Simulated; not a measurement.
CH5ClGeOS, SMILES `O[CH](Cl)[GeH2][SH]`. Total charge 0; spin multiplicity 1.

```xyz
10

O     0.223    1.111    1.180
C     0.773    0.591    0.030
Cl    1.184    1.890   -1.175
Ge   -0.560   -0.599   -0.822
S    -1.028   -2.250    0.586
H     0.891    1.607    1.665
H     1.721    0.078    0.205
H     0.053   -1.256   -2.063
H    -1.799    0.242   -1.150
H    -1.458   -1.414    1.545
```

Task: List the harmonic frequencies (cm⁻¹, unscaled) at PBE0-D4/def2-TZVP. (Best estimate.)

Result: the program gave: 46, 83, 172, 198, 250, 338, 410, 421, 454, 563, 654, 715, 736, 796, 852, 1119, 1158, 1264, 1395, 2170, 2190, 2711, 3083, 3813.

Task: Is this a minimum?

Result: Yes, all 24 modes are real.

Task: Give the ideal-gas thermochemistry at 298.15 K and 1 bar (rigid rotor, harmonic oscillator; point group C1, symmetry number 1).

Result: Zero-point energy 153.1 kJ/mol; H(298) − E = 176.7 kJ/mol; entropy 380.9 J/(mol·K), of which translation 173.1, rotation 120.3, vibration 87.4; G(298) − E = 63.1 kJ/mol. Modes under 100 cm⁻¹ are hindered rotations or soft bends, so the harmonic entropy is rough.

Task: And at 400, 500, 600, 800 and 1000 K?

Result: 
```
T (K)  H − E (kJ/mol)  S (J/mol/K)  G − E (kJ/mol)
  400           190.0        419.0            22.4
  500           204.6        451.7           -21.2
  600           220.6        480.7           -67.9
  800           255.1        530.3          -169.1
 1000           292.4        571.9          -279.5
```

Wall-clock times of runs on this molecule (10 atoms): PBE0-D4/def2-TZVP relaxation, 42 s; PBE0-D4/def2-TZVP vibrational analysis, 3.4 min. They ran on 4 threads of Arm Neoverse V2. The hosts were shared with other jobs. The program was a development build.
